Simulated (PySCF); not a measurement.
Calculation: PySCF with PBE0-D3(BJ)/def2-TZVP.

```python
import json, numpy as np
from pyscf import gto, dft
from fastk import lowrank_exchange
atoms = """
C      2.089758    -0.370433    -0.124156
Si     0.279563     0.102233    -0.119270
Si    -1.295173     1.376265    -0.696473
Si    -1.822979    -0.422138     0.611603
H      2.660517     0.344942    -0.717887
H      2.213833    -1.368290    -0.549588
H      2.476570    -0.377259     0.896841
H     -1.792522     2.578846    -1.419791
H     -2.229243    -0.270959     2.040388
H     -2.580326    -1.593205     0.078334
"""
def scf(charge, spin, dm0=None):
    mol = gto.M(atom=atoms, basis='def2-tzvp', ecp={}, charge=charge, spin=spin, verbose=4, max_memory=5040)
    mf = dft.KS(mol, xc='pbe0').density_fit(auxbasis="def2-universal-jkfit")
    mf.disp = 'd3bj'
    mf.grids.level = 3
    mf.conv_tol = 1e-8
    mf.max_cycle = 60
    mf.kernel(dm0)
    if not mf.converged:
        mf = mf.newton().run(mf.mo_coeff, mf.mo_occ).undo_soscf()
    return mf
mf = scf(0, 0)
lowrank_exchange(mf)  # same exchange matrices as the stock routine, built faster for response steps
e, occ = np.ravel(mf.mo_energy), np.ravel(mf.mo_occ)
ev = 27.211386245988
occupied, empty = np.sort(e[occ > 0]) * ev, np.sort(e[occ == 0]) * ev
print("highest occupied levels (eV):", np.round(occupied[-6:], 3))
print("lowest empty levels (eV):", np.round(empty[:6], 3))
res = dict(converged=bool(mf.converged), energy=mf.e_tot, dispersion=float(mf.get_dispersion()) if mf.do_disp() else 0.0, nlc=bool(mf.do_nlc()), nao=mf.mol.nao, cycles=mf.cycles,
           occupied=occupied[-8:].tolist(), empty=empty[:8].tolist(), dipole=mf.dip_moment().tolist(), s2=float(mf.spin_square()[0]),
           mulliken=mf.mulliken_pop(verbose=3)[1].tolist(), meta_lowdin=mf.mulliken_meta(verbose=3)[1].tolist())
mf.grids = dft.gen_grid.Grids(mf.mol).set(level=1).build()  # coarser grid for the response steps
for singlet, n in ((True, 6), (False, 3)):
    td = mf.TDA(); td.singlet = singlet; td.nstates = n; td.conv_tol = 1e-4; td.kernel(); td.analyze(verbose=3)
    res["singlets" if singlet else "triplets"] = dict(e=(td.e * ev).tolist(), converged=np.ravel(td.converged).tolist(), f=td.oscillator_strength().tolist() if singlet else None)
dm = mf.make_rdm1()
res["vertical"] = []
for charge, spin in [(1, 1)]:
    ion = scf(charge, spin, np.array([dm / 2, dm / 2]) if dm.ndim == 2 else dm.sum(0))
    res["vertical"].append(dict(charge=charge, spin=spin, energy=ion.e_tot, converged=bool(ion.converged), s2=float(ion.spin_square()[0]), homo=float(np.ravel(ion.mo_energy)[np.ravel(ion.mo_occ) > 0].max() * ev)))
json.dump(res, open("result.json", "w"))
```

Output (fastk is a local helper that only speeds up exchange builds; the second block of atomic charges is the meta-Löwdin one):

```
nuclear repulsion = 246.480789280227
number of shells = 74
number of NR pGTOs = 283
number of NR cGTOs = 178
basis = def2-tzvp
ecp = {}

******** <class 'pyscf.df.df_jk.DFRKS'> ********
method = DFRKS
initial guess = minao
damping factor = 0
level_shift factor = 0
DIIS = <class 'pyscf.scf.diis.CDIIS'>
diis_start_cycle = 1
diis_space = 8
diis_damp = 0
SCF conv_tol = 1e-08
SCF conv_tol_grad = None
SCF max_cycles = 60
direct_scf = False
XC library pyscf.dft.libxc version 7.1.2
    S. Lehtola, C. Steigemann, M. J. T. Oliveira, and M. A. L. Marques,  SoftwareX 7, 1–5 (2018)
XC functionals = pbe0
    C. Adamo and V. Barone,  J. Chem. Phys. 110, 6158 (1999)
    M. Ernzerhof and G. E. Scuseria,  J. Chem. Phys. 110, 5029 (1999)
radial grids:
    Treutler-Ahlrichs [JCP 102, 346 (1995); DOI:10.1063/1.469408] (M4) radial grids

becke partition: Becke, JCP 88, 2547 (1988); DOI:10.1063/1.454033
grids dens level: 3
symmetrized grids: False
small_rho_cutoff = 0
Initial guess from minao.
tot grids = 130512
******** <class 'pyscf.df.df.DF'> ********
auxbasis = def2-universal-jkfit
Calc dispersion correction with DFTD3.
Parameters: xc=pbe0, version=d3bj, atm=False
init E= -909.990215839321
  HOMO = -0.228139902931765  LUMO = -0.0858044849546303  gap/eV = 3.87314
cycle= 1 E= -909.729734422107  delta_E= 0.26  |g|= 0.331  |ddm|= 2.51
  HOMO = -0.191631620683616  LUMO = -0.0355066184705493  gap/eV = 4.24838
cycle= 2 E= -909.729519040338  delta_E= 0.000215  |g|= 0.314  |ddm|= 0.539
  HOMO = -0.215157462871982  LUMO = -0.0506893748807862  gap/eV = 4.47540
cycle= 3 E= -909.755526587824  delta_E= -0.026  |g|= 0.0807  |ddm|= 0.301
  HOMO = -0.216006799706921  LUMO = -0.0498948639718613  gap/eV = 4.52014
cycle= 4 E= -909.757490629922  delta_E= -0.00196  |g|= 0.037  |ddm|= 0.128
  HOMO = -0.215005712418787  LUMO = -0.0490247638837857  gap/eV = 4.51657
cycle= 5 E= -909.758026206042  delta_E= -0.000536  |g|= 0.00495  |ddm|= 0.0467
  HOMO = -0.214963235554539  LUMO = -0.0490853317196205  gap/eV = 4.51377
cycle= 6 E= -909.758032148187  delta_E= -5.94e-06  |g|= 0.0016  |ddm|= 0.00588
  HOMO = -0.215130300144306  LUMO = -0.0491725626107957  gap/eV = 4.51594
cycle= 7 E= -909.758033013267  delta_E= -8.65e-07  |g|= 0.000308  |ddm|= 0.00182
  HOMO = -0.215102314634841  LUMO = -0.0491513267063901  gap/eV = 4.51576
cycle= 8 E= -909.758033045522  delta_E= -3.23e-08  |g|= 9.49e-05  |ddm|= 0.000454
  HOMO = -0.215098665988553  LUMO = -0.049147633828035  gap/eV = 4.51576
cycle= 9 E= -909.758033049145  delta_E= -3.62e-09  |g|= 3e-05  |ddm|= 0.000171
  HOMO = -0.215105447273647  LUMO = -0.0491534695557583  gap/eV = 4.51578
Extra cycle  E= -909.758033048842  delta_E= 3.03e-10  |g|= 4.07e-05  |ddm|= 9.56e-05
converged SCF energy = -909.758033048842
highest occupied levels (eV): [-12.034 -10.395  -9.538  -7.213  -7.107  -5.853]
lowest empty levels (eV): [-1.338 -0.521 -0.302  0.482  0.976  1.475]
Calc dispersion correction with DFTD3.
Parameters: xc=pbe0, version=d3bj, atm=False
Dipole moment(X, Y, Z, Debye):  1.89236, -0.10088, -0.27021
 ** Mulliken atomic charges  **
charge of    0C =     -0.48793
charge of    1Si =      0.09142
charge of    2Si =     -0.07151
charge of    3Si =      0.01250
charge of    4H =      0.16015
charge of    5H =      0.15981
charge of    6H =      0.15985
charge of    7H =      0.01801
charge of    8H =     -0.02114
charge of    9H =     -0.02115
 ** Mulliken atomic charges  **
charge of    0C =     -0.57460
charge of    1Si =      0.20360
charge of    2Si =     -0.03978
charge of    3Si =      0.19023
charge of    4H =      0.14856
charge of    5H =      0.14843
charge of    6H =      0.14847
charge of    7H =     -0.03098
charge of    8H =     -0.09695
charge of    9H =     -0.09699
tot grids = 39248

******** <class 'pyscf.tdscf.rks.TDA'> for <class 'pyscf.df.df_jk.DFRKS'> ********
nstates = 6 singlet
deg_eia_thresh = 1.000e-03
wfnsym = None
conv_tol = 0.0001
eigh lindep = 1e-12
eigh level_shift = 0
eigh max_cycle = 100

Excitation energies (eV)
[3.95128039 4.19682469 4.26188992 4.36235228 4.55246719 5.04127667]

** Singlet excitation energies and oscillator strengths **
Excited State   1:      3.95128 eV    313.78 nm  f=0.0680
Excited State   2:      4.19682 eV    295.42 nm  f=0.0042
Excited State   3:      4.26189 eV    290.91 nm  f=0.0044
Excited State   4:      4.36235 eV    284.21 nm  f=0.0000
Excited State   5:      4.55247 eV    272.35 nm  f=0.0227
Excited State   6:      5.04128 eV    245.94 nm  f=0.0241

******** <class 'pyscf.tdscf.rks.TDA'> for <class 'pyscf.df.df_jk.DFRKS'> ********
nstates = 3 triplet
deg_eia_thresh = 1.000e-03
wfnsym = None
conv_tol = 0.0001
eigh lindep = 1e-12
eigh level_shift = 0
eigh max_cycle = 100

Excitation energies (eV)
[2.24488943 3.48426856 3.67116389]

** Triplet excitation energies and oscillator strengths **
Excited State   1:      2.24489 eV    552.30 nm  f=0.0000
Excited State   2:      3.48427 eV    355.84 nm  f=0.0000
Excited State   3:      3.67116 eV    337.72 nm  f=0.0000

nuclear repulsion = 246.480789280227
number of shells = 74
number of NR pGTOs = 283
number of NR cGTOs = 178
basis = def2-tzvp
ecp = {}

******** <class 'pyscf.df.df_jk.DFUKS'> ********
method = DFUKS
initial guess = minao
damping factor = 0
level_shift factor = 0
DIIS = <class 'pyscf.scf.diis.CDIIS'>
diis_start_cycle = 1
diis_space = 8
diis_damp = 0
SCF conv_tol = 1e-08
SCF conv_tol_grad = None
SCF max_cycles = 60
direct_scf = False
number electrons alpha = 27  beta = 26
XC library pyscf.dft.libxc version 7.1.2
    S. Lehtola, C. Steigemann, M. J. T. Oliveira, and M. A. L. Marques,  SoftwareX 7, 1–5 (2018)
XC functionals = pbe0
    C. Adamo and V. Barone,  J. Chem. Phys. 110, 6158 (1999)
    M. Ernzerhof and G. E. Scuseria,  J. Chem. Phys. 110, 5029 (1999)
radial grids:
    Treutler-Ahlrichs [JCP 102, 346 (1995); DOI:10.1063/1.469408] (M4) radial grids

becke partition: Becke, JCP 88, 2547 (1988); DOI:10.1063/1.454033
grids dens level: 3
symmetrized grids: False
small_rho_cutoff = 0
tot grids = 130512
******** <class 'pyscf.df.df.DF'> ********
auxbasis = def2-universal-jkfit
Calc dispersion correction with DFTD3.
Parameters: xc=pbe0, version=d3bj, atm=False
init E= -909.758033048842
  alpha nocc = 27  HOMO = -0.215098082967021  LUMO = -0.0491467227769711
  beta  nocc = 26  HOMO = -0.261182887214174  LUMO = -0.215098082967028

WARN: HOMO -0.215098082967021 >= LUMO -0.215098082967028

cycle= 1 E= -909.448665774186  delta_E= 0.309  |g|= 0.172  |ddm|= 0.413
  alpha nocc = 27  HOMO = -0.491989284614835  LUMO = -0.272626402160963
  beta  nocc = 26  HOMO = -0.498011894783583  LUMO = -0.403209779723216
  HOMO = -0.491989284615  LUMO = -0.403209779723  gap/eV = 2.41581
cycle= 2 E= -909.450403516234  delta_E= -0.00174  |g|= 0.194  |ddm|= 0.505
  alpha nocc = 27  HOMO = -0.449434126801281  LUMO = -0.230917326092705
  beta  nocc = 26  HOMO = -0.460694269934364  LUMO = -0.351871431270059
  HOMO = -0.449434126801  LUMO = -0.35187143127  gap/eV = 2.65482
cycle= 3 E= -909.478763210638  delta_E= -0.0284  |g|= 0.021  |ddm|= 0.211
  alpha nocc = 27  HOMO = -0.444700058935756  LUMO = -0.224809653481127
  beta  nocc = 26  HOMO = -0.454095316661484  LUMO = -0.343399316107664
  HOMO = -0.444700058936  LUMO = -0.343399316108  gap/eV = 2.75653
cycle= 4 E= -909.479014372941  delta_E= -0.000251  |g|= 0.0108  |ddm|= 0.0287
  alpha nocc = 27  HOMO = -0.44480455375878  LUMO = -0.223653025233929
  beta  nocc = 26  HOMO = -0.454685709632259  LUMO = -0.341841586075386
  HOMO = -0.444804553759  LUMO = -0.341841586075  gap/eV = 2.80177
cycle= 5 E= -909.47908620685  delta_E= -7.18e-05  |g|= 0.00297  |ddm|= 0.0114
  alpha nocc = 27  HOMO = -0.445379966932924  LUMO = -0.223476241321013
  beta  nocc = 26  HOMO = -0.454767428858464  LUMO = -0.341545536004659
  HOMO = -0.445379966933  LUMO = -0.341545536005  gap/eV = 2.82548
cycle= 6 E= -909.479094310053  delta_E= -8.1e-06  |g|= 0.00117  |ddm|= 0.00503
  alpha nocc = 27  HOMO = -0.445488206848768  LUMO = -0.223510367073033
  beta  nocc = 26  HOMO = -0.45482261564254  LUMO = -0.34150196850759
  HOMO = -0.445488206849  LUMO = -0.341501968508  gap/eV = 2.82961
cycle= 7 E= -909.479095494248  delta_E= -1.18e-06  |g|= 0.000654  |ddm|= 0.00227
  alpha nocc = 27  HOMO = -0.445553402998142  LUMO = -0.223503956788587
  beta  nocc = 26  HOMO = -0.454890880267994  LUMO = -0.341495253752367
  HOMO = -0.445553402998  LUMO = -0.341495253752  gap/eV = 2.83157
cycle= 8 E= -909.479095897414  delta_E= -4.03e-07  |g|= 0.000162  |ddm|= 0.00107
  alpha nocc = 27  HOMO = -0.445559512085885  LUMO = -0.223491599097407
  beta  nocc = 26  HOMO = -0.454895233233088  LUMO = -0.341486991251205
  HOMO = -0.445559512086  LUMO = -0.341486991251  gap/eV = 2.83196
cycle= 9 E= -909.479095945129  delta_E= -4.77e-08  |g|= 7.24e-05  |ddm|= 0.00048
  alpha nocc = 27  HOMO = -0.445555810118221  LUMO = -0.223488895377969
  beta  nocc = 26  HOMO = -0.454884912004459  LUMO = -0.341483355701317
  HOMO = -0.445555810118  LUMO = -0.341483355701  gap/eV = 2.83196
cycle= 10 E= -909.479095953606  delta_E= -8.48e-09  |g|= 5.13e-05  |ddm|= 0.000227
  alpha nocc = 27  HOMO = -0.445558301007817  LUMO = -0.223489566472406
  beta  nocc = 26  HOMO = -0.454896531700639  LUMO = -0.341487355946523
  HOMO = -0.445558301008  LUMO = -0.341487355947  gap/eV = 2.83191
Extra cycle  E= -909.479095953434  delta_E= 1.72e-10  |g|= 6.28e-05  |ddm|= 0.000144
converged SCF energy = -909.479095953434  <S^2> = 0.75653311  2S+1 = 2.0065225
```

Cost: roughly 80 core-seconds.
